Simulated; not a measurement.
Polarisability of the palladium ion Pd3+, [Kr] 4d7, at imaginary frequency. All-electron calculation, scalar-relativistic Kohn-Sham, LB94 model potential, spin-polarised, spherical densities, finite nucleus; open shells are filled with parallel spins first (spin-orbit coupling, left out, can overturn this in heavy ions); Fermi nuclear charge, rms radius 4.5318 fm. Program: a radial shooting solver on a logarithmic mesh with Libxc functionals. Response by self-consistent Sternheimer equations with the Hartree and adiabatic LDA kernel, the relativistic mass of each level held fixed and spin-orbit coupling left out.

| w (hartree) | alpha1(iw) (bohr^3) |
|---|---|
| 0.00266 | 4.403 |
| 0.0143 | 4.402 |
| 0.0360 | 4.398 |
| 0.0697 | 4.385 |
| 0.118 | 4.354 |
| 0.186 | 4.285 |
| 0.280 | 4.150 |
| 0.413 | 3.907 |
| 0.605 | 3.515 |
| 0.892 | 2.954 |
| 1.35 | 2.241 |
| 2.12 | 1.452 |
| 3.59 | 0.7397 |
| 6.94 | 0.2705 |
| 17.5 | 0.06328 |

Static values: alpha1 = 4.403 bohr^3 (0.6524 angstrom^3; uncoupled 6.552). C6 = 20.28, triple-dipole C9 = 62.84 atomic units. One-pole (London) frequency 4 C6 / (3 alpha1^2) = 1.395 hartree, against 1.815 for minus the highest occupied eigenvalue.

The run behind this took 0.92 s of wall time on one thread (processor not recorded).
